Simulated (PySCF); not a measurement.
One of the candidates below gave these computed data.

All candidates are C6H14OSi.

- 13C NMR: chemical shifts (computed TMS as zero) by class: 164.9 (1 C), 91.6 (1 C), 25.8 (1 C), 0.4 (3 C) ppm [GIAO PBE0/pcSseg-1]
- Rotational structure: rotational constants A, B, C: 2.342, 1.084, 0.985 GHz [GFN2-xTB]
- Dipole: 0.34 D [PBE0/pcSseg-1]
- 1H NMR: chemical shifts (computed TMS as zero) by class: 4.23 (1 H), 3.93 (1 H), 1.88 (3 H), 0.15 (9 H) ppm [GIAO PBE0/pcSseg-1]
- NMR, other nuclei: isotropic shieldings of nuclei other than C and H, by class: 193 (1 O), 339 (1 Si) ppm [GIAO PBE0/pcSseg-1]

Gas-phase values; electronic properties from PySCF, density fitting. Levels stand in brackets. The structure is a single GFN2-xTB conformer in the gas phase; no vibrational or solvent corrections. Each NMR value is the plain mean over a class of atoms that symmetry, rotation or inversion makes alike.

Problem. Which candidate is it?
A. `CCC[C@H]([SiH3])C(C)=O`
B. `C=C(C)O[Si](C)(C)C`
C. `[SiH3]OCC1CCCC1`

Solution. B. It is `C=C(C)O[Si](C)(C)C`. Numbering: `[CH2:1]=[C:2]([CH3:3])[O:4][Si:5]([CH3:6])([CH3:7])[CH3:8]`. Its formula, C6H14OSi, gives 1 degree of unsaturation: 0 rings and 1 π bond in the structure found. 6 carbons fall into 4 classes; from least to most shielded: vinylic carbon bearing oxygen [C2] (164.9 ppm), terminal =CH2 carbon [C1] (91.6 ppm), allylic carbon [C3] (25.8 ppm), Si-methyl carbon [C6/C7/C8] (0.4 ppm, 3 C, up to 2.8 ppm apart in this geometry). Hydrogen classes from least to most shielded: 1 H on a terminal =CH2 carbon, C1 (4.23 ppm), 1 H on a terminal =CH2 carbon, C1 (3.93 ppm), 3 H on an allylic carbon, C3 (1.88 ppm), 9 H on 3 Si-methyl carbons, C6/C7/C8 (0.15 ppm, a mean of values up to 1.0 ppm apart in this geometry). The other shieldings belong to: 193 ppm, silyl ether oxygen [O4]; 339 ppm, oxygen-bound silicon [Si5]. By its constants the optimised geometry is an asymmetric top.

The others, at the same levels:
- `[SiH3]OCC1CCCC1` fails: its computed 13C shifts are 66.7 (1 C), 47.1 (1 C), 29.3 (2 C), 28.5 (2 C) ppm, 1H shifts are 4.93 (3 H), 3.83 (2 H), 1.82 (2 H), 1.78 (2 H), 1.77 (1 H), 1.68 (2 H), 1.47 (2 H) ppm and rotational constant A is 3.844 GHz (against 2.342 GHz).
- `CCC[C@H]([SiH3])C(C)=O` fails: it has 6 carbon classes against 4; its computed 13C shifts are 214.7 (1 C), 45.8 (1 C), 34.7 (1 C), 34.4 (1 C), 28.9 (1 C), 17.0 (1 C) ppm, 1H shifts are 3.87 (3 H), 2.43 (1 H), 2.20 (1 H), 2.17 (3 H), 1.37 (1 H), 1.14 (1 H), 1.01 (1 H), 1.01 (3 H) ppm and rotational constant A is 2.023 GHz (against 2.342 GHz).

Each candidate is one conformer, not necessarily the lowest. Dipoles, sizes and rotational constants follow the conformer. The torsions of the flexible species, by atom-mapped SMILES:
- `[CH2:1]=[C:2]([CH3:3])[O:4][Si:5]([CH3:6])([CH3:7])[CH3:8]`: C1–C2–O4–Si5 5°, C2–O4–Si5–C6 60°
- `[CH3:1][CH2:2][CH2:3][C@H:4]([SiH3:5])[C:6]([CH3:7])=[O:8]`: C1–C2–C3–C4 180°, C2–C3–C4–Si5 -173°, C3–C4–C6–C7 -144°

The conformers of `[SiH3]OCC1CCCC1` aren't listed.

Timing: 3 timed runs behind this (PBE0/pcSseg-1 NMR shielding; inputs of 22 atoms) took 54 to 96 s of wall time each, on one thread of Arm Neoverse N1 or Intel Xeon Platinum 8488C (where recorded). Some hosts were shared with other jobs, which can slow a run.
